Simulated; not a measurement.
Results of a calculation; reference values are marked as such.
Initial-state core-level shifts of the thorium ion Th+ when its valence configuration changes from [Rn] 6d1 7s2. Code: a radial shooting solver on a logarithmic mesh with Libxc functionals. Model: Dirac Kohn-Sham, PBEsol, spin-unpolarised, spherical densities, finite nucleus; open shells fill j = l - 1/2 first; Fermi nuclear charge, rms radius 5.7848 fm. Shifts are changes of the shell-averaged eigenvalues in eV (positive: less bound); the change of the density at the nucleus, which sets a Mossbauer isomer shift, is in e/bohr^3, on a base of 5.21e+06.

valence              3p      4s      4p      6s  density at nucleus
5f1 6d1 7s1      +6.277  +6.213  +6.203  +4.207              -283.8
6d2 7s1          +1.660  +1.646  +1.645  +1.545              -193.5
5f2 7s1          +9.969  +9.882  +9.866  +6.488              -354.9
5f0.5 6d2 7s0.5  +4.804  +4.757  +4.750  +3.621              -325.7
7s2 7p1          -2.691  -2.673  -2.672  -2.487               +60.5
5f1 7s2          +4.820  +4.765  +4.754  +2.781              -108.9
5f0.5 6d1.5 7s1  +4.063  +4.020  +4.014  +2.904              -240.7
5f1 7s1 7p1      +3.891  +3.834  +3.824  +1.864              -248.3
5f0.5 6d1 7s1.5  +3.293  +3.256  +3.249  +2.167              -151.0

Cost: 10 timed runs behind this took 0.16 to 0.18 s of wall time each (median 0.17 s), on one thread (processor not recorded).
